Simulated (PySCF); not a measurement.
PySCF input (HF/def2-TZVPD):

```python
from pyscf import gto, scf, dft

mol = gto.M(
    atom='''
    Ge    0.22730056   -0.19776560   -0.01407944
    F     0.78367187    1.44501103    0.01262969
    F    -0.84716950   -0.33099937   -1.36934336
    F    -0.74468214   -0.41084510    1.40677390
    ''',
    basis='def2-tzvpd',
    charge=0,
    spin=1,
    verbose=4,
)

mf = scf.UHF(mol).density_fit(auxbasis='def2-universal-jkfit')
mf.conv_tol = 1e-9
mf.max_cycle = 100
mf.max_memory = 1500
mf.kernel()
if not mf.converged:
    mf = mf.newton()
    mf.kernel(mf.make_rdm1())
for _ in range(2):
    mo, _, stable, _ = mf.stability(return_status=True)
    if stable:
        break
    mf.kernel(mf.make_rdm1(mo, mf.mo_occ))
mf.analyze()
```

Output:

```
PySCF version 2.14.0

[INPUT] verbose = 4
[INPUT] num. atoms = 4
[INPUT] num. electrons = 59
[INPUT] charge = 0
[INPUT] spin (= nelec alpha-beta = 2S) = 1
[INPUT] symmetry False subgroup None
[INPUT] Mole.unit = angstrom
[INPUT] Symbol           X                Y                Z      unit          X                Y                Z       unit  Magmom
[INPUT]  1 Ge     0.227300560000  -0.197765600000  -0.014079440000 AA    0.429535806360  -0.373722820860  -0.026606285587 Bohr   0.0
[INPUT]  2 F      0.783671870000   1.445011030000   0.012629690000 AA    1.480925205826   2.730675093676   0.023866655138 Bohr   0.0
[INPUT]  3 F     -0.847169500000  -0.330999370000  -1.369343360000 AA   -1.600918336085  -0.625498156704  -2.587683920892 Bohr   0.0
[INPUT]  4 F     -0.744682140000  -0.410845100000   1.406773900000 AA   -1.407245294455  -0.776384718620   2.658417390186 Bohr   0.0

nuclear repulsion = 309.845195733349
number of shells = 60
number of NR pGTOs = 271
number of NR cGTOs = 174
basis = def2-tzvpd
ecp = {}

******** <class 'pyscf.df.df_jk.DFUHF'> ********
method = DFUHF
initial guess = minao
damping factor = 0
level_shift factor = 0
DIIS = <class 'pyscf.scf.diis.CDIIS'>
diis_start_cycle = 1
diis_space = 8
diis_damp = 0
SCF conv_tol = 1e-09
SCF conv_tol_grad = None
SCF max_cycles = 100
direct_scf = False
number electrons alpha = 30  beta = 29
Set gradient conv threshold to 3.16228e-05
******** <class 'pyscf.df.df.DF'> ********
auxbasis = def2-universal-jkfit
init E= -2373.09809603064
  alpha nocc = 30  HOMO = -0.230708042648743  LUMO = 0.0587232431085181
  beta  nocc = 29  HOMO = -0.651904006898881  LUMO = -0.230708042648743

WARN: HOMO -0.230708042648743 >= LUMO -0.230708042648743

cycle= 1 E= -2373.75914129646  delta_E= -0.661  |g|= 0.629  |ddm|= 1.23
  alpha nocc = 30  HOMO = -0.456708723565605  LUMO = 0.0739245179809642
  beta  nocc = 29  HOMO = -0.564470237063689  LUMO = -0.10771615254199
  HOMO = -0.456708723566  LUMO = -0.107716152542  gap/eV = 9.49657
cycle= 2 E= -2373.84986986627  delta_E= -0.0907  |g|= 0.48  |ddm|= 0.631
  alpha nocc = 30  HOMO = -0.456172775332298  LUMO = 0.0819661132602914
  beta  nocc = 29  HOMO = -0.648249712233458  LUMO = -0.0702267949342001
  HOMO = -0.456172775332  LUMO = -0.0702267949342  gap/eV = 10.50213
cycle= 3 E= -2373.9064436067  delta_E= -0.0566  |g|= 0.0428  |ddm|= 0.215
  alpha nocc = 30  HOMO = -0.454737718907879  LUMO = 0.0852432666308453
  beta  nocc = 29  HOMO = -0.645118787448193  LUMO = -0.0435183021452019
  HOMO = -0.454737718908  LUMO = -0.0435183021452  gap/eV = 11.18985
cycle= 4 E= -2373.90898950796  delta_E= -0.00255  |g|= 0.0167  |ddm|= 0.102
  alpha nocc = 30  HOMO = -0.459968611449774  LUMO = 0.0857656046550171
  beta  nocc = 29  HOMO = -0.645793820711469  LUMO = -0.0398098146439096
[...]
  beta  nocc = 29  HOMO = -0.645728594488345  LUMO = -0.0396646799099898
  HOMO = -0.460159024003  LUMO = -0.03966467991  gap/eV = 11.44223
Extra cycle  E= -2373.9094735322  delta_E= -3.59e-11  |g|= 3.45e-06  |ddm|= 5.56e-06
converged SCF energy = -2373.9094735322  <S^2> = 0.75555236  2S+1 = 2.0055447
uhf_internal: lowest eigs of H = [0.50293094 0.50295618 0.53241252]
<class 'pyscf.df.df_jk.DFUHF'> wavefunction is stable in the internal stability analysis
**** SCF Summaries ****
Total Energy =                       -2373.909473532199172
Nuclear Repulsion Energy =             309.845195733348987
One-electron Energy =                -3930.159903543176370
Two-electron Energy =                 1246.405234277628097
Two-electron Coulomb Energy =         1354.336900850731581
DFT Exchange-Correlation Energy =     -107.931666573103485
HOMO-LUMO gap [eV] =                    11.442233916352762
**** MO energy ****
                             alpha | beta                alpha | beta
MO #1   energy= -405.359561273343  | -405.356405340128  occ= 1 | 1
MO #2   energy= -52.2587400236153  | -52.2558093153008  occ= 1 | 1
MO #3   energy= -46.3478514275401  | -46.3450578168206  occ= 1 | 1
MO #4   energy= -46.3458237042161  | -46.3450578167744  occ= 1 | 1
MO #5   energy= -46.3458237041839  | -46.3443720559671  occ= 1 | 1
MO #6   energy= -26.3101517812969  | -26.3045618715387  occ= 1 | 1
MO #7   energy= -26.3101517801406  | -26.3045618703629  occ= 1 | 1
MO #8   energy= -26.310142426038   | -26.3045476724726  occ= 1 | 1
MO #9   energy= -7.30860777619212  | -7.29972558189496  occ= 1 | 1
MO #10  energy= -5.28681106214578  | -5.27948059300206  occ= 1 | 1
MO #11  energy= -5.28057177718116  | -5.27948059299487  occ= 1 | 1
MO #12  energy= -5.28057177715445  | -5.27402480424368  occ= 1 | 1
MO #13  energy= -1.77247313437182  | -1.76989652364471  occ= 1 | 1
MO #14  energy= -1.77247313390639  | -1.76989652323041  occ= 1 | 1
MO #15  energy= -1.7610527954638   | -1.75370329387908  occ= 1 | 1
MO #16  energy= -1.7550158758155   | -1.75239706098777  occ= 1 | 1
MO #17  energy= -1.75501587578008  | -1.75239706097356  occ= 1 | 1
MO #18  energy= -1.60552588118167  | -1.58879527037797  occ= 1 | 1
MO #19  energy= -1.57424558652326  | -1.55818247580979  occ= 1 | 1
MO #20  energy= -1.5742455850139   | -1.55818247420189  occ= 1 | 1
MO #21  energy= -0.823167650086937 | -0.785468127293939 occ= 1 | 1
MO #22  energy= -0.721380411753936 | -0.697421146568499 occ= 1 | 1
MO #23  energy= -0.721380410643951 | -0.697421146482962 occ= 1 | 1
MO #24  energy= -0.698776588392696 | -0.676458007595808 occ= 1 | 1
MO #25  energy= -0.675506280484283 | -0.653507271181896 occ= 1 | 1
MO #26  energy= -0.675506280403474 | -0.653507269573076 occ= 1 | 1
MO #27  energy= -0.653975809931291 | -0.647310365720628 occ= 1 | 1
MO #28  energy= -0.653975809049681 | -0.647310365003623 occ= 1 | 1
MO #29  energy= -0.650067904492359 | -0.645728594488345 occ= 1 | 1
MO #30  energy= -0.46015902400341  | -0.0396646799099898 occ= 1 | 0
MO #31  energy= 0.070400065338474  | 0.0857953168413167 occ= 0 | 0
MO #32  energy= 0.0770553023741966 | 0.0936577423532642 occ= 0 | 0
MO #33  energy= 0.0770553027942093 | 0.0936577425067978 occ= 0 | 0
MO #34  energy= 0.0997710151874451 | 0.111871703525987  occ= 0 | 0
MO #35  energy= 0.131165653887779  | 0.135470129912644  occ= 0 | 0
MO #36  energy= 0.13116565404782   | 0.135470129992515  occ= 0 | 0
MO #37  energy= 0.162021248773014  | 0.166621567855848  occ= 0 | 0
MO #38  energy= 0.167463853847152  | 0.17174955510577   occ= 0 | 0
MO #39  energy= 0.167463854268777  | 0.171749555374339  occ= 0 | 0
MO #40  energy= 0.199677313309788  | 0.206764711074122  occ= 0 | 0
MO #41  energy= 0.205175996215011  | 0.217480678259288  occ= 0 | 0
MO #42  energy= 0.205175996505218  | 0.21748067829939   occ= 0 | 0
MO #43  energy= 0.224090977835324  | 0.228981226776979  occ= 0 | 0
MO #44  energy= 0.224090977865834  | 0.228981226865002  occ= 0 | 0
MO #45  energy= 0.230544213430395  | 0.233790136062393  occ= 0 | 0
MO #46  energy= 0.233573268227948  | 0.23830318259333   occ= 0 | 0
MO #47  energy= 0.240889659056205  | 0.257680121522817  occ= 0 | 0
MO #48  energy= 0.240889659428377  | 0.257680122430129  occ= 0 | 0
MO #49  energy= 0.372300050963394  | 0.382659864353863  occ= 0 | 0
MO #50  energy= 0.406154759523118  | 0.412350200762562  occ= 0 | 0
MO #51  energy= 0.406154760007614  | 0.412350201251257  occ= 0 | 0
MO #52  energy= 0.447363796927733  | 0.472192158252928  occ= 0 | 0
MO #53  energy= 0.488678414002786  | 0.503352717025159  occ= 0 | 0
MO #54  energy= 0.488678414441174  | 0.503352717503127  occ= 0 | 0
MO #55  energy= 0.501239999050868  | 0.513375166965096  occ= 0 | 0
MO #56  energy= 0.530456401768475  | 0.537463150192018  occ= 0 | 0
MO #57  energy= 0.530456401924216  | 0.537463150405125  occ= 0 | 0
MO #58  energy= 0.564533237103095  | 0.578937811224896  occ= 0 | 0
MO #59  energy= 0.585620934022598  | 0.593204306354702  occ= 0 | 0
MO #60  energy= 0.585781223979602  | 0.593204307837004  occ= 0 | 0
MO #61  energy= 0.585781225513622  | 0.597186596369116  occ= 0 | 0
MO #62  energy= 0.693728271868636  | 0.694071459637998  occ= 0 | 0
MO #63  energy= 0.697983598242704  | 0.703960764038511  occ= 0 | 0
MO #64  energy= 0.697983598396329  | 0.703960764196993  occ= 0 | 0
MO #65  energy= 0.711206566582028  | 0.713792687225017  occ= 0 | 0
MO #66  energy= 0.711206567080988  | 0.713792687692106  occ= 0 | 0
MO #67  energy= 0.740554989042859  | 0.743187716139854  occ= 0 | 0
MO #68  energy= 0.740554989245609  | 0.74318771630045   occ= 0 | 0
MO #69  energy= 0.760869939711701  | 0.781611347147215  occ= 0 | 0
MO #70  energy= 0.793392716769651  | 0.798135839978624  occ= 0 | 0
MO #71  energy= 0.793392717029398  | 0.798135840169078  occ= 0 | 0
MO #72  energy= 0.813500743165408  | 0.814263407813552  occ= 0 | 0
MO #73  energy= 0.892774907627195  | 0.90256387227407   occ= 0 | 0
MO #74  energy= 0.892774907947784  | 0.902563872555438  occ= 0 | 0
MO #75  energy= 0.923109070831565  | 0.928551780101939  occ= 0 | 0
MO #76  energy= 1.05455669532047   | 1.05967546076236   occ= 0 | 0
MO #77  energy= 1.0545566956438    | 1.05967546109155   occ= 0 | 0
MO #78  energy= 1.1175812253409    | 1.11844117021365   occ= 0 | 0
MO #79  energy= 1.14026012162056   | 1.17232474475422   occ= 0 | 0
MO #80  energy= 1.17575471367819   | 1.17896308911303   occ= 0 | 0
MO #81  energy= 1.1757547145097    | 1.17896309002171   occ= 0 | 0
MO #82  energy= 1.21038252958469   | 1.21616498712545   occ= 0 | 0
MO #83  energy= 1.21474805507416   | 1.23265391036756   occ= 0 | 0
MO #84  energy= 1.21474805532941   | 1.23265391051924   occ= 0 | 0
MO #85  energy= 1.26181791244055   | 1.26464011064423   occ= 0 | 0
MO #86  energy= 1.29034230926799   | 1.29584808512601   occ= 0 | 0
MO #87  energy= 1.29034230946882   | 1.29584808520894   occ= 0 | 0
MO #88  energy= 1.33471848127779   | 1.35017345629543   occ= 0 | 0
MO #89  energy= 1.33471848157119   | 1.35017345669793   occ= 0 | 0
MO #90  energy= 1.36522130222846   | 1.38005630276866   occ= 0 | 0
MO #91  energy= 1.41267388160479   | 1.42254549385618   occ= 0 | 0
MO #92  energy= 1.43517484732124   | 1.43855933002554   occ= 0 | 0
MO #93  energy= 1.43517484893221   | 1.4385593314627    occ= 0 | 0
MO #94  energy= 1.52453297339635   | 1.54318691394679   occ= 0 | 0
MO #95  energy= 1.52453297437932   | 1.543186914924     occ= 0 | 0
MO #96  energy= 1.55516304651891   | 1.55953134790053   occ= 0 | 0
MO #97  energy= 1.67438494325591   | 1.68627339542254   occ= 0 | 0
MO #98  energy= 1.67438494434142   | 1.686273396471     occ= 0 | 0
MO #99  energy= 1.75166823352436   | 1.76735821347908   occ= 0 | 0
MO #100 energy= 2.54014215948395   | 2.54129565238728   occ= 0 | 0
MO #101 energy= 2.55525879016249   | 2.55827453612076   occ= 0 | 0
MO #102 energy= 2.55525879025518   | 2.5582745362534    occ= 0 | 0
MO #103 energy= 2.56855369130652   | 2.57000001987294   occ= 0 | 0
MO #104 energy= 2.56855369200312   | 2.57221802711124   occ= 0 | 0
[...]
```

It need not be the lowest isomer of its formula.
